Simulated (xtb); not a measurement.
xtb input:

```bash
xtb mol.xyz --gfnff --opt tight --chrg 1 --uhf 0
```
mol.xyz:
```
5

O     -0.00000000    -0.00000000    -1.91661473
B     -0.00000000    -0.00000000    -0.70071918
B      0.00000000     0.00000000     0.93800571
O      0.00000000     0.00000000     2.12915888
H     -0.00000000    -0.00000000    -2.88678583
```

Question: Which total energy does the run end on?

Answer: 0.82214 Eh (GFN-FF). This is the force-field energy of linear HOBBO⁺: the exactly linear start keeps the ion linear, and the run does not check that this is a minimum.
